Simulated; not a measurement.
Reactions of C2H6SeSi, SMILES `[SiH3]CC=[Se]`.

Isolated molecules relaxed with PBE0-D4/def2-TZVP; ΔE leaves out vibrations. CCSD(T)/CBS adds triple-zeta CCSD(T) − MP2 to the extrapolated MP2 energy (def2 sets, frozen cores). This one scheme is used for every species. Functionals use def2-TZVPP. Elements past krypton have def2 core potentials. For In, Mg, Se outer-core shells are correlated without core-valence functions, which leaves a few kJ/mol of doubt a bond. Scalar relativity is left out up to krypton. Each species was taken in one conformer, which may not be the lowest.

```tsv
reaction	r2SCAN-D4 (eV)	CCSD(T)/CBS(def2) (eV)
`[SiH3]CC=[Se]` + `[SiH3]OCS` → `[SiH3]OCS[SiH3]` + `CC=[Se]`	-0.55	-0.56
`[SiH3]CC=[Se]` + H₂O → `OC=[Se]` + `C[SiH3]`	-0.03	0.20
`[SiH3]CC=[Se]` + `C[O][Mg][OH]` → `C[O][Mg][O][SiH3]` + `CC=[Se]`	-1.21	-1.27
`[SiH3]CC=[Se]` + `[NH2][AlH2]` → `[AlH2][NH][SiH3]` + `CC=[Se]`	-0.47	-0.52
`[SiH3]CC=[Se]` + `[NH2][In]([OH])[SH]` → `[NH2][In]([SH])[O][SiH3]` + `CC=[Se]`	-1.03	-1.09
`[SiH3]CC=[Se]` + `C=C[SiH2]N` → `C=C[SiH2]N[SiH3]` + `CC=[Se]`	-0.51	-0.57
`[SiH3]CC=[Se]` + `CBO` → `CBOC=[Se]` + `C[SiH3]`	0.25	0.36
`[SiH3]CC=[Se]` + `OCO` → `OCOC[SiH3]` + `C=[Se]`	1.01	0.96
`[SiH3]CC=[Se]` + `O[SiH2]S` → `O[SiH2]SC[SiH3]` + `C=[Se]`	0.64	0.52
`[SiH3]CC=[Se]` + `C[SeH]` → `C[Se][SiH3]` + `CC=[Se]`	-0.59	-0.61
```

Largest T1 diagnostic: 0.017, for `CBOC=[Se]`.

Wall-clock times of runs on species here (3 to 14 atoms): PBE0-D4/def2-TZVPP single point (24 runs), 0.2 to 15 s each; PBE0-D4/def2-TZVP vibrational analysis (18 runs), 0.8 s to 5.3 min each. They ran on 2 to 4 threads of various AMD EPYC, Arm Neoverse and Intel Xeon processors (where recorded). Some hosts were shared, so the times are rough. The program was a development build.
